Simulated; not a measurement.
## One elementary step

Start structure (SiH$_{4}$Cl$_{2}$F$_{2}$, closed shell), relaxed at PBE0-D4/def2-TZVP:

```json
{"atom": "Si1", "x (Å)": "-1.2555", "y (Å)": "0.3513", "z (Å)": "-0.4871"}
{"atom": "H2", "x (Å)": "-1.1503", "y (Å)": "0.7486", "z (Å)": "0.9236"}
{"atom": "Cl3", "x (Å)": "-0.4349", "y (Å)": "-1.5538", "z (Å)": "-0.6704"}
{"atom": "Cl4", "x (Å)": "-3.2301", "y (Å)": "0.1822", "z (Å)": "-0.9721"}
{"atom": "H5", "x (Å)": "-0.6029", "y (Å)": "1.2252", "z (Å)": "-1.4702"}
{"atom": "H6", "x (Å)": "1.8776", "y (Å)": "0.4729", "z (Å)": "0.6870"}
{"atom": "F7", "x (Å)": "1.4808", "y (Å)": "1.2342", "z (Å)": "0.3139"}
{"atom": "H8", "x (Å)": "1.2890", "y (Å)": "-1.4879", "z (Å)": "0.5935"}
{"atom": "F9", "x (Å)": "2.0262", "y (Å)": "-1.1727", "z (Å)": "1.0817"}
```

The step: SiH₂Cl₂ ([Cl][SiH2][Cl]) + HF + HF → SiHCl₂F ([F][SiH]([Cl])[Cl]) + HF + H₂; bonds formed: Si1–F7, H2–H8, H6–F9; bonds broken: Si1–H2, H6–F7, H8–F9. Basis: def2-TZVPP and def2-QZVPP; cores frozen in the correlated methods. Extrapolation: Hartree–Fock as exp(−7.88 √X), correlation as X^−2.97. Energies below are by CCSD(T) at an estimated basis limit (MP2 extrapolated from triple and quadruple zeta, plus CCSD(T) − MP2 in triple zeta).

Q: What are the electronic barrier and the energy of the step, from the start structure to the end structure? (An estimate is asked for; the value comes from the calculation.)

A: The calculation gives: Barrier 36.19 kcal/mol; step energy -23.06 kcal/mol (downhill); reverse barrier, their difference, 59.24 kcal/mol. Barrier and step energy count from the start structure, the reverse barrier from the end structure.

The saddle point: One imaginary mode of 1078i cm⁻¹.
```tsv
pair	start (Å)	saddle (Å)	end (Å)
Si1–F7	2.98	1.85	1.60
H2–H8	3.33	0.96	0.75
H6–F9	1.70	1.09	0.93
Si1–H2	1.47	1.64	3.81
H6–F7	0.94	1.19	1.86
H8–F9	0.94	1.19	2.63
```

Zero-point energy (harmonic, PBE0-D4): ZPE is 27.98 kcal/mol at the start and 26.02 kcal/mol at the saddle, so the barrier goes from 36.19 to 34.22 kcal/mol.

No T1 diagnostic of these runs exceeds 0.011.

Labels in which every atom is bracketed show which atoms are joined, not bond orders.

For scale, one of the runs: CCSD(T)/def2-TZVPP, 244 basis functions, launched by `dft run in.yaml --threads 8 --pin off --events-out ev --progress --plain --max-ram 19148MiB`. The run took 98 s on 8 CPU threads of an Arm Neoverse V1 (shared host), with 4.8 GiB of host memory at its peak.
